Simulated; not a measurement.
Tb+, configuration [Xe] 4f9 6s1.

Method: scalar-relativistic Kohn-Sham, Wu-Cohen GGA, spin-polarised, spherical densities, point nucleus; open shells are filled with parallel spins first (spin-orbit coupling, left out, can overturn this in heavy ions); computed with a radial shooting solver on a logarithmic mesh with Libxc functionals.

Energy parts (eV):
total: -318588.57
kinetic: 342920.03
electron-nucleus: -778272.06
Hartree: 123701.22
exchange-correlation: -6937.76

Orbitals (lengths in bohr, moments of r in powers of bohr; r(90%) holds 90 % of the orbital's charge):
1s up: occ. 1; eigenvalue (eV) -51862.91; <r> 0.02151; <1/r> 73.11; <r^2> 0.0006316; r(90%) 0.0389
1s down: occ. 1; eigenvalue (eV) -51862.90; <r> 0.02151; <1/r> 73.11; <r^2> 0.0006316; r(90%) 0.0389
2s up: occ. 1; eigenvalue (eV) -8601.902; <r> 0.09150; <1/r> 16.97; <r^2> 0.009889; r(90%) 0.142
2s down: occ. 1; eigenvalue (eV) -8601.851; <r> 0.09150; <1/r> 16.97; <r^2> 0.009888; r(90%) 0.142
2p up: occ. 3; eigenvalue (eV) -7644.824; <r> 0.08088; <1/r> 15.81; <r^2> 0.007987; r(90%) 0.132
2p down: occ. 3; eigenvalue (eV) -7644.786; <r> 0.08088; <1/r> 15.81; <r^2> 0.007986; r(90%) 0.132
3s up: occ. 1; eigenvalue (eV) -1913.003; <r> 0.2395; <1/r> 6.234; <r^2> 0.06552; r(90%) 0.351
3s down: occ. 1; eigenvalue (eV) -1911.148; <r> 0.2393; <1/r> 6.239; <r^2> 0.06545; r(90%) 0.351
3p up: occ. 3; eigenvalue (eV) -1617.860; <r> 0.2382; <1/r> 5.852; <r^2> 0.06575; r(90%) 0.356
3p down: occ. 3; eigenvalue (eV) -1616.017; <r> 0.2380; <1/r> 5.857; <r^2> 0.06566; r(90%) 0.356
3d up: occ. 5; eigenvalue (eV) -1232.915; <r> 0.2166; <1/r> 5.553; <r^2> 0.05514; r(90%) 0.337
3d down: occ. 5; eigenvalue (eV) -1231.494; <r> 0.2164; <1/r> 5.557; <r^2> 0.05503; r(90%) 0.337
4s up: occ. 1; eigenvalue (eV) -385.2389; <r> 0.5416; <1/r> 2.628; <r^2> 0.3311; r(90%) 0.778
4s down: occ. 1; eigenvalue (eV) -381.0133; <r> 0.5416; <1/r> 2.628; <r^2> 0.3311; r(90%) 0.778
4p up: occ. 3; eigenvalue (eV) -288.0684; <r> 0.5737; <1/r> 2.412; <r^2> 0.3745; r(90%) 0.835
4p down: occ. 3; eigenvalue (eV) -283.8808; <r> 0.5739; <1/r> 2.411; <r^2> 0.3747; r(90%) 0.835
4d up: occ. 5; eigenvalue (eV) -154.7044; <r> 0.6238; <1/r> 2.124; <r^2> 0.4517; r(90%) 0.938
4d down: occ. 5; eigenvalue (eV) -150.5852; <r> 0.6246; <1/r> 2.122; <r^2> 0.4531; r(90%) 0.940
5s up: occ. 1; eigenvalue (eV) -54.7799; <r> 1.321; <1/r> 1.003; <r^2> 1.966; r(90%) 1.91
5s down: occ. 1; eigenvalue (eV) -52.5843; <r> 1.334; <1/r> 0.9908; <r^2> 2.006; r(90%) 1.93
5p up: occ. 3; eigenvalue (eV) -31.9125; <r> 1.563; <1/r> 0.8361; <r^2> 2.782; r(90%) 2.30
5p down: occ. 3; eigenvalue (eV) -30.1990; <r> 1.580; <1/r> 0.8239; <r^2> 2.843; r(90%) 2.33
4f up: occ. 7; eigenvalue (eV) -10.7567; <r> 0.8864; <1/r> 1.521; <r^2> 1.072; r(90%) 1.55
6s up: occ. 1; eigenvalue (eV) -9.1887; <r> 3.695; <1/r> 0.3392; <r^2> 15.34; r(90%) 5.35
6s down: occ. 0; eigenvalue (eV) -7.8781; <r> 3.731; <1/r> 0.3370; <r^2> 15.67; r(90%) 5.41
5d up: occ. 0; eigenvalue (eV) -7.4244; <r> 2.758; <1/r> 0.4734; <r^2> 9.148; r(90%) 4.41
4f down: occ. 2; eigenvalue (eV) -7.1912; <r> 0.9360; <1/r> 1.479; <r^2> 1.238; r(90%) 1.67
5d down: occ. 0; eigenvalue (eV) -6.2044; <r> 2.773; <1/r> 0.4699; <r^2> 9.252; r(90%) 4.43
6p up: occ. 0; eigenvalue (eV) -5.6904; <r> 4.735; <1/r> 0.2637; <r^2> 25.26; r(90%) 6.92
6p down: occ. 0; eigenvalue (eV) -4.4551; <r> 4.890; <1/r> 0.2565; <r^2> 27.17; r(90%) 7.22

The highest occupied level is 4f down at -7.191 eV. The configuration is held as typed, so some empty levels lie below it. Summed over all electrons, <r^2> = 54.74 bohr^2, which gives a Langevin (diamagnetic) susceptibility term of -43.4 x 10^-6 cm^3/mol. The density falls to 0.001 e/bohr^3 at r = 4.44 bohr. For comparison, the ionisation energy in NIST's Atomic Spectra Database is 11.51 eV (semi-empirical). In exact Kohn-Sham theory the highest level is minus the ionisation energy, but local and semilocal functionals leave it too shallow, through self-interaction and a potential that decays too fast; potentials with the right tail come closer.

Cost: the run behind this took 0.36 s of wall time on one thread of AMD EPYC 7R43. The host was shared with other jobs.
